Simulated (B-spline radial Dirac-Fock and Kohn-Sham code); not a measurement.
**X-ray form factors of americium in several charge states**

The computed values come from a B-spline atomic structure program: Dirac-Fock orbitals of the configuration average with a finite nucleus.

Configurations: Am⁴⁴⁺ [Kr] 4d10 4f5; Am⁴⁶⁺ [Kr] 4d10 4f3; Am⁴⁷⁺ [Kr] 4d10 4f2. The first column is f₀ of Am⁴⁴⁺, the others are differences from it.

```
s (Å⁻¹)   Am⁴⁴⁺  Δ Am⁴⁶⁺  Δ Am⁴⁷⁺
      0  51.000   -2.000   -3.000
   0.05  50.947   -1.995   -2.993
    0.1  50.789   -1.982   -2.973
   0.15  50.527   -1.959   -2.940
    0.2  50.164   -1.928   -2.893
   0.25  49.703   -1.888   -2.835
    0.3  49.148   -1.841   -2.765
   0.35  48.504   -1.787   -2.685
    0.4  47.776   -1.726   -2.594
   0.45  46.972   -1.659   -2.496
    0.5  46.098   -1.587   -2.389
    0.6  44.169   -1.431   -2.159
    0.7  42.051   -1.265   -1.912
    0.8  39.807   -1.096   -1.660
    0.9  37.498   -0.928   -1.409
      1  35.181   -0.767   -1.169
    1.1  32.908   -0.618   -0.946
    1.2  30.722   -0.482   -0.742
    1.4  26.734   -0.260   -0.407
    1.6  23.377   -0.105   -0.170
```
